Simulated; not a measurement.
Cm+, 95 electrons, occupied as [Rn] 5f7 7s2. All-electron calculation, Dirac Kohn-Sham, exchange-only LDA, spin-unpolarised, spherical densities, point nucleus; open shells fill j = l - 1/2 first. Program: a radial shooting solver on a logarithmic mesh with Libxc functionals.

Unscreened Slater integrals over Kohn-Sham orbitals (hartree). Large and small components are both included. Empty in this configuration: 6d3/2.

| integral | value |
|---|---|
| F0(7s1/2,7s1/2) | 0.25653 |
| F0(7s1/2,5f7/2) | 0.32271 |
| G3(7s1/2,5f7/2) | 0.020901 |
| F0(7s1/2,5f5/2) | 0.32365 |
| G3(7s1/2,5f5/2) | 0.019503 |
| F0(7s1/2,6p3/2) | 0.31144 |
| G1(7s1/2,6p3/2) | 0.039331 |
| F0(7s1/2,6d3/2) | 0.28351 |
| G2(7s1/2,6d3/2) | 0.10819 |
| F0(5f7/2,5f7/2) | 0.73014 |
| F2(5f7/2,5f7/2) | 0.35738 |
| F4(5f7/2,5f7/2) | 0.23155 |
| F6(5f7/2,5f7/2) | 0.16935 |
| F0(5f7/2,5f5/2) | 0.74118 |
| F2(5f7/2,5f5/2) | 0.36327 |
| F4(5f7/2,5f5/2) | 0.23556 |
| G2(5f7/2,5f5/2) | 0.36277 |
| G4(5f7/2,5f5/2) | 0.23530 |
| G6(5f7/2,5f5/2) | 0.17219 |
| F0(5f7/2,6p3/2) | 0.57950 |
| F2(5f7/2,6p3/2) | 0.25376 |
| G2(5f7/2,6p3/2) | 0.16822 |
| G4(5f7/2,6p3/2) | 0.12340 |
| F0(5f7/2,6d3/2) | 0.41747 |
| F2(5f7/2,6d3/2) | 0.13573 |
| G3(5f7/2,6d3/2) | 0.061347 |
| G5(5f7/2,6d3/2) | 0.045521 |
| F0(5f5/2,5f5/2) | 0.75267 |
| F2(5f5/2,5f5/2) | 0.36970 |
| F4(5f5/2,5f5/2) | 0.24001 |
| F0(5f5/2,6p3/2) | 0.58455 |
| F2(5f5/2,6p3/2) | 0.25195 |
| G2(5f5/2,6p3/2) | 0.16171 |
| G4(5f5/2,6p3/2) | 0.11946 |
| F0(5f5/2,6d3/2) | 0.41940 |
| F2(5f5/2,6d3/2) | 0.13258 |
| G1(5f5/2,6d3/2) | 0.078512 |
| G3(5f5/2,6d3/2) | 0.057436 |
| F0(6p3/2,6p3/2) | 0.51371 |
| F2(6p3/2,6p3/2) | 0.28003 |
| F0(6p3/2,6d3/2) | 0.39475 |
| F2(6p3/2,6d3/2) | 0.18597 |
| G1(6p3/2,6d3/2) | 0.21000 |
| G3(6p3/2,6d3/2) | 0.13004 |
| F0(6d3/2,6d3/2) | 0.33460 |
| F2(6d3/2,6d3/2) | 0.17364 |

Timing: the calculation behind this took 0.32 s of wall time on one thread (processor not recorded).
